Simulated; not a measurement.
## Nudged elastic band run: C2H5BrGe

Input file:

```yaml
crystal:
  periodic: [false, false, false]
  atoms:
    - { symbol: Ge, position_ang: [-1.28018, 0.415543, 0.009802] }
    - { symbol: C, position_ang: [0.283194, -0.745063, -0.185016] }
    - { symbol: C, position_ang: [1.558306, -0.379257, 0.020456] }
    - { symbol: Br, position_ang: [2.079129, 1.371613, 0.547132] }
    - { symbol: H, position_ang: [-2.537964, -0.424798, -0.330796] }
    - { symbol: H, position_ang: [-1.383865, 0.937733, 1.464854] }
    - { symbol: H, position_ang: [-1.181777, 1.619313, -0.960693] }
    - { symbol: H, position_ang: [0.123441, -1.795139, -0.488578] }
    - { symbol: H, position_ang: [2.428117, -1.046044, -0.094261] }
basis:
  gaussian: { orbitals: def2-SVP }
hamiltonian:
  xc: pbe
  dispersion: d4
neb:
  order_check: false
  images: 7
  f_tol: 0.03
  max_iterations: 60
  final_atoms:
    - { symbol: Ge, position_ang: [-1.17994578, 0.66680623, 0.08635387] }
    - { symbol: C, position_ang: [1.08955296, -1.19003722, -0.23677899] }
    - { symbol: C, position_ang: [0.68426406, 0.05558615, 0.06490407] }
    - { symbol: Br, position_ang: [1.96302191, 1.40713967, 0.52689469] }
    - { symbol: H, position_ang: [-2.07792757, -0.52452574, -0.33881316] }
    - { symbol: H, position_ang: [-1.54356236, 1.13742133, 1.51569225] }
    - { symbol: H, position_ang: [-1.33880664, 1.84793386, -0.90142445] }
    - { symbol: H, position_ang: [0.34166669, -1.95649581, -0.50033586] }
    - { symbol: H, position_ang: [2.15013773, -1.48992746, -0.23359242] }
  initial_path:
    images:
      - { positions_ang: [[-1.28018, 0.415543, 0.009802], [0.283194, -0.745063, -0.185016], [1.558306, -0.379257, 0.020456], [2.079129, 1.371613, 0.547132], [-2.537964, -0.424798, -0.330796], [-1.383865, 0.937733, 1.464854], [-1.181777, 1.619313, -0.960693], [0.123441, -1.795139, -0.488578], [2.428117, -1.046044, -0.094261]] }
      - { positions_ang: [[-1.22815244, 0.38267586, 0.01519731], [0.32177143, -0.73790293, -0.24119626], [1.58248178, -0.34536852, -0.0601934], [2.102816, 1.41393424, 0.48925935], [-2.50198812, -0.45102688, -0.30898826], [-1.3048817, 0.89270579, 1.47858801], [-1.17057573, 1.61424104, -0.93558591], [0.17431636, -1.77315631, -0.56025516], [2.11261342, -1.04220129, 0.10607432]] }
      - { positions_ang: [[-1.17612487, 0.34980872, 0.02059263], [0.36034886, -0.73074287, -0.29737651], [1.60665756, -0.31148005, -0.14084281], [2.126503, 1.45625548, 0.43138671], [-2.46601224, -0.47725575, -0.28718053], [-1.2258984, 0.84767858, 1.49232201], [-1.15937446, 1.60916909, -0.91047882], [0.22519172, -1.75117363, -0.63193232], [1.79710984, -1.03835857, 0.30640964]] }
      - { positions_ang: [[-1.12409731, 0.31694158, 0.02598794], [0.39892629, -0.7235828, -0.35355677], [1.63083333, -0.27759157, -0.22149221], [2.15019, 1.49857673, 0.37351406], [-2.43003636, -0.50348463, -0.26537279], [-1.14691511, 0.80265137, 1.50605602], [-1.14817319, 1.60409713, -0.88537174], [0.27606708, -1.72919094, -0.70360948], [1.48160625, -1.03451586, 0.50674497]] }
      - { positions_ang: [[-1.07206974, 0.28407444, 0.03138326], [0.43750371, -0.71642274, -0.40973702], [1.65500911, -0.24370309, -0.30214162], [2.173877, 1.54089797, 0.31564141], [-2.39406047, -0.52971351, -0.24356506], [-1.06793181, 0.75762416, 1.51979002], [-1.13697191, 1.59902518, -0.86026465], [0.32694244, -1.70720826, -0.77528664], [1.16610267, -1.03067315, 0.70708029]] }
      - { positions_ang: [[-1.09903875, 0.37975739, 0.04512591], [0.60051602, -0.83482636, -0.36649752], [1.41232285, -0.16888078, -0.2103802], [2.12116323, 1.50745839, 0.36845473], [-2.31502725, -0.52841657, -0.26737708], [-1.18683945, 0.85257345, 1.51876558], [-1.1874306, 1.66125235, -0.8705546], [0.33062351, -1.76953014, -0.70654894], [1.41211144, -1.14548672, 0.47191211]] }
      - { positions_ang: [[-1.12600776, 0.47544034, 0.05886856], [0.76352834, -0.95322998, -0.32325801], [1.16963658, -0.09405847, -0.11861877], [2.06844945, 1.47401882, 0.42126805], [-2.23599402, -0.52711963, -0.29118911], [-1.30574708, 0.94752275, 1.51774114], [-1.23788928, 1.72347952, -0.88084455], [0.33430457, -1.83185203, -0.63781125], [1.6581202, -1.2603003, 0.23674394]] }
      - { positions_ang: [[-1.15297677, 0.57112329, 0.07261122], [0.92654065, -1.0716336, -0.2800185], [0.92695032, -0.01923616, -0.02685735], [2.01573568, 1.44057924, 0.47408137], [-2.1569608, -0.52582269, -0.31500113], [-1.42465472, 1.04247204, 1.51671669], [-1.28834796, 1.78570669, -0.8911345], [0.33798563, -1.89417392, -0.56907356], [1.90412897, -1.37511388, 0.00157576]] }
      - { positions_ang: [[-1.17994578, 0.66680623, 0.08635387], [1.08955296, -1.19003722, -0.23677899], [0.68426406, 0.05558615, 0.06490407], [1.96302191, 1.40713967, 0.52689469], [-2.07792757, -0.52452574, -0.33881316], [-1.54356236, 1.13742133, 1.51569225], [-1.33880664, 1.84793386, -0.90142445], [0.34166669, -1.95649581, -0.50033586], [2.15013773, -1.48992746, -0.23359242]] }
```

Command:

```bash
$ dft run input.yaml --threads 2 --pin off --max-ram 3072MiB --backend cpu --events-out ev --progress --plain --runs-dir out
```

Output, in part (warnings, iteration lines, the closing report on the highest movable image, with atoms numbered from 0):

```
NEB end point (image 0): max|allowed force component| = 1.438e-2 eV/Å (the criterion of neb.relax_end_points is 1.000e-2)
NEB end point (image 8): max|allowed force component| = 5.742e-3 eV/Å (the criterion of neb.relax_end_points is 1.000e-2)
NEB iter   1: max|band force component| = 5.250e1 eV/Å  barrier→ = 13.8062 eV  barrier← = 13.7939 eV  Δτ_max = 0.1991 Å  (252 SCF iters)
NEB iter   2: max|band force component| = 4.996e0 eV/Å  barrier→ = 6.3680 eV  barrier← = 6.3556 eV  Δτ_max = 0.1986 Å  (247 SCF iters)
NEB iter   3: max|band force component| = 4.242e0 eV/Å  barrier→ = 4.3581 eV  barrier← = 4.3458 eV  Δτ_max = 0.2000 Å  (220 SCF iters)
NEB iter   4: max|band force component| = 3.799e0 eV/Å  barrier→ = 3.6974 eV  barrier← = 3.6851 eV  Δτ_max = 0.1984 Å  (227 SCF iters)
NEB iter   5: max|band force component| = 4.583e0 eV/Å  barrier→ = 3.6404 eV  barrier← = 3.6281 eV  Δτ_max = 0.1945 Å  (215 SCF iters)
NEB iter   6: max|band force component| = 4.444e0 eV/Å  barrier→ = 3.9433 eV  barrier← = 3.9310 eV  Δτ_max = 0.1842 Å  (202 SCF iters)
NEB iter   7: max|band force component| = 1.564e0 eV/Å  barrier→ = 4.1533 eV  barrier← = 4.1410 eV  Δτ_max = 0.1904 Å  (218 SCF iters)
NEB iter   8: max|band force component| = 1.690e0 eV/Å  barrier→ = 4.4278 eV  barrier← = 4.4155 eV  Δτ_max = 0.1111 Å  (225 SCF iters)
NEB iter   9: max|band force component| = 1.682e0 eV/Å  barrier→ = 4.4143 eV  barrier← = 4.4019 eV  Δτ_max = 0.1300 Å  (208 SCF iters)
NEB iter  10: max|band force component| = 1.587e0 eV/Å  barrier→ = 4.5754 eV  barrier← = 4.5631 eV  Δτ_max = 0.1976 Å  (211 SCF iters)
NEB iter  11: max|band force component| = 1.504e0 eV/Å  barrier→ = 4.6994 eV  barrier← = 4.6871 eV  Δτ_max = 0.2000 Å  (219 SCF iters)
NEB iter  12: max|band force component| = 1.119e0 eV/Å  barrier→ = 4.7897 eV  barrier← = 4.7774 eV  Δτ_max = 0.2000 Å  (225 SCF iters)
NEB iter  13: max|band force component| = 1.088e0 eV/Å  barrier→ = 4.3548 eV  barrier← = 4.3425 eV  Δτ_max = 0.1011 Å  (224 SCF iters)
NEB iter  14: max|band force component| = 1.035e0 eV/Å  barrier→ = 4.1543 eV  barrier← = 4.1420 eV  Δτ_max = 0.1007 Å  (204 SCF iters)
NEB iter  15: max|band force component| = 8.250e-1 eV/Å  barrier→ = 3.9774 eV  barrier← = 3.9650 eV  Δτ_max = 0.1014 Å  (206 SCF iters)
NEB iter  16: max|band force component| = 8.640e-1 eV/Å  barrier→ = 3.8007 eV  barrier← = 3.7883 eV  Δτ_max = 0.1010 Å  (206 SCF iters)
NEB iter  17: max|band force component| = 9.035e-1 eV/Å  barrier→ = 3.6661 eV  barrier← = 3.6538 eV  Δτ_max = 0.1998 Å  (206 SCF iters)
NEB iter  18: max|band force component| = 8.778e-1 eV/Å  barrier→ = 3.4730 eV  barrier← = 3.4607 eV  Δτ_max = 0.1996 Å  (213 SCF iters)
NEB iter  19: max|band force component| = 6.062e-1 eV/Å  barrier→ = 3.3928 eV  barrier← = 3.3805 eV  Δτ_max = 0.2000 Å  (219 SCF iters)
NEB iter  20: max|band force component| = 8.478e-1 eV/Å  barrier→ = 3.4698 eV  barrier← = 3.4575 eV  Δτ_max = 0.1004 Å  (225 SCF iters)
NEB iter  21: max|band force component| = 8.040e-1 eV/Å  barrier→ = 3.4984 eV  barrier← = 3.4861 eV  Δτ_max = 0.0995 Å  (205 SCF iters)
NEB iter  22: max|band force component| = 3.734e-1 eV/Å  barrier→ = 3.4226 eV  barrier← = 3.4103 eV  CI = image 5  Δτ_max = 0.1927 Å  (206 SCF iters)
NEB iter  23: max|band force component| = 6.423e-1 eV/Å  barrier→ = 3.3792 eV  barrier← = 3.3669 eV  CI = image 5  Δτ_max = 0.0437 Å  (219 SCF iters)
NEB iter  24: max|band force component| = 4.126e-1 eV/Å  barrier→ = 3.3714 eV  barrier← = 3.3591 eV  CI = image 5  Δτ_max = 0.0339 Å  (214 SCF iters)
NEB iter  25: max|band force component| = 9.401e-2 eV/Å  barrier→ = 3.3690 eV  barrier← = 3.3567 eV  CI = image 5  Δτ_max = 0.0216 Å  (217 SCF iters)
NEB iter  26: max|band force component| = 1.085e-1 eV/Å  barrier→ = 3.3675 eV  barrier← = 3.3552 eV  CI = image 5  Δτ_max = 0.0108 Å  (213 SCF iters)
NEB iter  27: max|band force component| = 2.713e-2 eV/Å  barrier→ = 3.3669 eV  barrier← = 3.3545 eV  CI = image 5  Δτ_max = 0.0216 Å  (219 SCF iters)
NEB iter  28: max|band force component| = 9.886e-2 eV/Å  barrier→ = 3.3659 eV  barrier← = 3.3536 eV  CI = image 5  Δτ_max = 0.0216 Å  (31 SCF iters)
NEB iter  29: max|band force component| = 1.051e-1 eV/Å  barrier→ = 3.3652 eV  barrier← = 3.3529 eV  CI = image 5  Δτ_max = 0.0216 Å  (213 SCF iters)
NEB iter  30: max|band force component| = 1.110e-1 eV/Å  barrier→ = 3.3646 eV  barrier← = 3.3523 eV  CI = image 5  Δτ_max = 0.0432 Å  (212 SCF iters)
NEB iter  31: max|band force component| = 8.311e-2 eV/Å  barrier→ = 3.3642 eV  barrier← = 3.3519 eV  CI = image 5  Δτ_max = 0.0287 Å  (210 SCF iters)
NEB iter  32: max|band force component| = 4.290e-2 eV/Å  barrier→ = 3.3642 eV  barrier← = 3.3519 eV  CI = image 5  Δτ_max = 0.0066 Å  (213 SCF iters)
NEB iter  33: max|band force component| = 1.636e-2 eV/Å  barrier→ = 3.3641 eV  barrier← = 3.3518 eV  CI = image 5  Δτ_max = 0.0000 Å  (411 SCF iters)
Total energy: -128676.68062066 eV, -4728.7807926226 hartree
Atom 0 at    -1.009562     0.653734    -0.049920 Å, force    -0.000569    -0.000467     0.001773 eV/Å
Atom 1 at     1.129150    -1.545500     0.377291 Å, force     0.008703    -0.012347     0.010874 eV/Å
Atom 2 at     0.793839    -0.216400     0.127270 Å, force    -0.003139     0.015217    -0.000587 eV/Å
Atom 3 at     2.062254     1.231960     0.755694 Å, force    -0.001950    -0.004037    -0.003222 eV/Å
Atom 4 at    -1.962722    -0.405598    -0.669026 Å, force     0.000601     0.000110     0.000053 eV/Å
Atom 5 at    -1.456594     1.031953     1.378968 Å, force    -0.000604     0.000340     0.000051 eV/Å
Atom 6 at    -0.901061     1.901037    -0.956470 Å, force    -0.000135    -0.000029    -0.000753 eV/Å
Atom 7 at     0.296213    -2.172320    -0.043322 Å, force    -0.002516     0.002352    -0.007424 eV/Å
Atom 8 at     1.136885    -0.524965    -0.937586 Å, force    -0.000391    -0.001140    -0.000765 eV/Å
Dipole moment:    -0.558676     0.008216    -0.363341 e Å
```

The run converged. The band force fell under the threshold earlier too, but the program's further tests of the path sent the band on. Neighbouring images differ by up to 1.8 eV, so the band resolves the path poorly. A vibrational analysis at the climbing image gives one clearly imaginary mode, 375i cm⁻¹: a first-order saddle point. The orbitals stay closed-shell, which can raise the energy where a bond breaks towards radicals; this wasn't checked here.

Final band (atoms are numbered from 1 in the order of the input):

| image | path coordinate (Å) | energy (kcal/mol) | Ge1–C2 (Å) | C3–H9 (Å) | Ge1–C3 (Å) |
| --- | --- | --- | --- | --- | --- |
| 0 | 0.00 | 0.0 | 1.96 | 1.10 | 2.95 |
| 1 | 0.75 | 3.1 | 1.95 | 1.10 | 2.89 |
| 2 | 1.51 | 18.3 | 1.95 | 1.09 | 2.72 |
| 3 | 2.26 | 46.3 | 2.08 | 1.10 | 2.40 |
| 4 | 3.01 | 67.8 | 2.62 | 1.11 | 2.11 |
| 5 | 3.76 | 77.6 | 3.10 | 1.16 | 2.01 |
| 6 | 4.52 | 50.1 | 2.96 | 1.71 | 1.94 |
| 7 | 5.28 | 8.3 | 2.90 | 2.08 | 1.94 |
| 8 | 6.04 | 0.3 | 2.95 | 2.15 | 1.96 |

The run took 3 min on 2 threads of AMD EPYC 9R45 (Zen 5) (shared host), peak memory 0.19 GiB.
